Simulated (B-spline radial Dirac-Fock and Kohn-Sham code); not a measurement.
**How the binding energies of Bk⁵⁷⁺ add up**

System: berkelium as Bk⁵⁷⁺ in the configuration 1s2 2s2 2p6 3s2 3p6 3d10 4s2 4p6 4d4; nuclear rms radius 5.8153 fm (A = 247).

The run's input, task.json:

```json
{"items": [{
  "Z": 97,
  "q": 57,
  "cfg": [[1, 0, 2], [2, 0, 2], [2, 1, 6], [3, 0, 2], [3, 1, 6], [3, 2, 10], [4, 0, 2], [4, 1, 6], [4, 2, 4]],
  "A": 247,
  "rrms": 5.8153,
  "do": ["binding"]
}]}
```

Run with: `python xray_run.py task.json out`

These are calculated numbers from a B-spline atomic structure program; the model is ΔSCF Dirac-Fock with Breit, self-energy and vacuum polarisation, finite nucleus, configuration average. The model has no electron correlation. Energies are counted from the vacuum level.

All terms are in eV, carry their sign (relaxation lowers the binding energy) and add up to the binding energy; ⟨r⟩ is the mean radius of the orbital in the initial state.

| subshell | −ε (Koopmans) | relaxation | Gaunt | retardation | self-energy | vacuum polarisation | binding energy | ⟨r⟩ (bohr) |
| --- | --- | --- | --- | --- | --- | --- | --- | --- |
| K | 135731.3 | -71.77 | -644.70 | 63.29 | -424.97 | 115.02 | 134768.1 | 0.013 |
| L1 | 28631.6 | -29.22 | -82.62 | 6.74 | -72.25 | 19.03 | 28473.2 | 0.052 |
| L2 | 27746.7 | -35.09 | -136.20 | 12.32 | -8.37 | 2.72 | 27582.1 | 0.042 |
| L3 | 22740.1 | -28.35 | -84.49 | 20.48 | -6.77 | -0.54 | 22640.4 | 0.053 |
| M1 | 9686.2 | -7.71 | -18.42 | 1.64 | -17.43 | 4.61 | 9648.9 | 0.134 |
| M2 | 9291.8 | -8.85 | -29.33 | 2.26 | -2.52 | 0.74 | 9254.1 | 0.126 |
| M3 | 8077.8 | -6.87 | -18.13 | 4.55 | -1.95 | -0.17 | 8055.2 | 0.144 |
| M4 | 7477.4 | -9.17 | -13.36 | 1.30 | 1.00 | -0.19 | 7457.0 | 0.124 |
| M5 | 7239.1 | -8.40 | -9.70 | 1.43 | 0.41 | -0.18 | 7222.6 | 0.129 |
| N1 | 4482.1 | -1.21 | -6.11 | 0.65 | -5.66 | 1.50 | 4471.3 | 0.272 |
| N2 | 4295.2 | -1.37 | -9.38 | 0.81 | -0.80 | 0.25 | 4284.7 | 0.267 |
| N3 | 3896.6 | -1.05 | -5.84 | 1.61 | -0.65 | -0.06 | 3890.6 | 0.294 |
| N4,5 | 3587.4 | -1.16 | -3.41 | 0.59 | 0.19 | -0.06 | 3583.6 | 0.289 |

For the deepest level, K (1s), the Breit terms make up -0.431 % of the binding energy, QED -0.230 % and orbital relaxation -0.053 %.

Going to the tabulated ground configuration of the next ion removes an electron from N4,5 (4d), computed at 3583.6 eV. NIST lists 3630 ± 6 eV as the ionisation energy of this species (theoretical), +46.41 eV from the computed value. Where a p, d or f shell is open in either ion the computed value averages over both j values and all terms, while the table refers to the lowest levels; that difference holds spin-orbit splitting (largest in heavy or highly charged ions), term energies where several electrons share open shells, and correlation, and it can reach 10 % or more.
